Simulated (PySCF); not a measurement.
Species: C3H7FGe.
Numbering: `[F:1]/[CH:2]=[CH:3]\[CH2:4][GeH3:5]` (hydrogens: H6 on C2; H7 on C3; H8, H9 on C4; H10, H11, H12 on Ge5)

Cartesian coordinates in Å at the GFN2-xTB level; atoms count from 1:
```xyz
12
C3H7FGe angstrom
F      0.614    1.143    1.405
C      1.532    0.270    0.926
C      1.221   -0.603   -0.010
C     -0.118   -0.758   -0.643
Ge    -1.508    0.589   -0.211
H      2.493    0.394    1.401
H      2.001   -1.272   -0.346
H     -0.507   -1.748   -0.384
H      0.016   -0.773   -1.729
H     -1.980    0.517    1.199
H     -2.683    0.266   -1.092
H     -1.080    1.977   -0.542
```

The closed-shell ground state was solved at several levels (PySCF, density fitting, gas phase). Relativistic effects, spin–orbit coupling among them, are left out although an element past zinc is present.

```tsv
level	basis functions	HOMO (eV)	LUMO (eV)	gap (eV)	dipole (D)
PBE0/def2-SVPD	177	-7.50	0.33	7.83	1.99
PBE0/pcSseg-1	144	-7.46	0.47	7.93	1.98
```

Problem. What might B3LYP/pcJ-1 (pcSseg-1 on Ge) (219 basis functions) give for the same quantities?

Solution. HOMO -7.22 eV, LUMO 0.22 eV, gap 7.44 eV, dipole 2.04 D.

Problem. Over all these levels, which gives the widest orbital gap and which the narrowest?

Solution. PBE0/pcSseg-1 (global hybrid, 25 % exact exchange) has the widest, 7.93 eV, and B3LYP/pcJ-1 (pcSseg-1 on Ge) (global hybrid, 20 % exact exchange) the narrowest, 7.44 eV. Functional and basis both differ between the two, so the spread mixes both effects.

Problem. How far do the dipole and the HOMO energy spread over the levels?

Solution. The dipole runs from 1.98 to 2.04 D (mean 2.00 D) and the HOMO from -7.50 to -7.22 eV.

One conformer stands for the species.

Time and hardware: 3 timed runs behind this (inputs of 12 atoms) took 15 to 41 s of wall time each, on one thread of Arm Neoverse V1 (where recorded). Of these: PBE0/pcSseg-1 NMR shielding, 15 s; TDDFT PBE0/def2-SVPD, 20 s. The times give a sense of scale, and aren't a controlled comparison. Some hosts were shared, so the times are rough.
